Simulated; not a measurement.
Results of a calculation; reference values are marked as such.
The bohrium ion Bh+, 106 electrons, occupied as [Rn] 5f12.5 6d4.5 7s2 7p1 (fractional occupations, a model configuration). Code: a radial shooting solver on a logarithmic mesh with Libxc functionals. Model: Dirac Kohn-Sham, BLYP, spin-unpolarised, spherical densities, finite nucleus; open shells fill j = l - 1/2 first; Fermi nuclear charge, rms radius 5.97 fm (estimated from 0.836 A^(1/3) + 0.57 fm).

Normalised radial functions P(r) = r R(r) (large component), r in bohr:

r            6d3/2    6d5/2
0.0006463   0.0000   0.0000
0.0008972   0.0001   0.0000
0.001236    0.0001   0.0000
0.001715    0.0002   0.0000
0.002362    0.0004   0.0001
0.003279    0.0008   0.0003
0.004515    0.0017   0.0007
0.006268    0.0035   0.0018
0.008632    0.0071   0.0042
0.01189     0.0144   0.0094
0.0165      0.0291   0.0207
0.02273     0.0550   0.0420
0.03155     0.0979   0.0796
0.04344     0.1526   0.1314
0.06031     0.1978   0.1813
0.08305     0.1790   0.1791
0.1153      0.0399   0.0651
0.1588     -0.1746  -0.1376
0.2187     -0.2712  -0.2591
0.3035     -0.0507  -0.0888
0.418       0.3163   0.2645
0.5803      0.3582   0.3640
0.7991     -0.0925  -0.0156
1.109      -0.6419  -0.5546
1.528      -0.8388  -0.8037
2.121      -0.6655  -0.6902
2.92       -0.3648  -0.4115
4.022      -0.1355  -0.1695
5.583      -0.0296  -0.0425
7.689      -0.0034  -0.0058
10.67      -0.0001  -0.0003

6d3/2: eigenvalue -17.625 eV, 3 radial nodes at r = 0.123, 0.317, 0.759 bohr, <r> = 1.83 bohr, 90 % of the charge inside 2.75 bohr. 6d5/2: eigenvalue -15.353 eV, 3 radial nodes at r = 0.129, 0.330, 0.792 bohr, <r> = 1.96 bohr, 90 % of the charge inside 2.95 bohr.

Cost: the run behind this took 0.27 s (wall time) on one thread (processor not recorded).
